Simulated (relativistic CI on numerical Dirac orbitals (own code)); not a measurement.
**Db: what numerical and physical settings do to a radial Dirac CI calculation**

Reference input:

```
atom Db  Z=105  charge=0  electrons=105
nucleus A=268  rms_radius_fm=5.9599
hamiltonian dirac-coulomb  breit=on  qed=on  c_scale=1
orbitals kli  potential=per-configuration
slater_scale 1
correlation none
mixing on
grid step=0.0125 r_max=323.6
scf mixing=0.4 start=green max_iterations=150 tolerance=2e-08 node_fill=0.05
configurations
  [Rn] 5f14 6d3 7s2
  [Rn] 5f14 6d2 7s2 7p
  [Rn] 5f14 6d 7s2 7p2
end
```

Computed lowest total energy -39591.95345 Ha, first excitation 1554.2 cm⁻¹, 37 SCF steps. Runs with settings changed; * marks those that are bad on purpose:

```csv
Changed,Outcome,Lowest level,ΔE (Ha),First excitation (cm⁻¹),SCF steps,Message
Breit term off,converged,6d3 4F_3/2,-61.7,1373.5,37,
node fill of the KLI weights 0.01,converged,6d3 4F_3/2,0.0204,1613.2,37,
SCF mixing 0.05,converged,6d3 4F_3/2,2.16e-08,1554.2,76,
nuclear radius 595.9948 fm *,converged,6d3 4F_3/2,7760,7071.4,36,
grid step 0.15 *,converged,6d3 4F_3/2,0.629,1612.4,37,orbitals of one symmetry overlap by 5.3e-04
```

With so few configurations and no correlation, terms lie too far apart (by 10 to 50 % near neutrality), their order can be wrong, and levels of other configurations are missing.
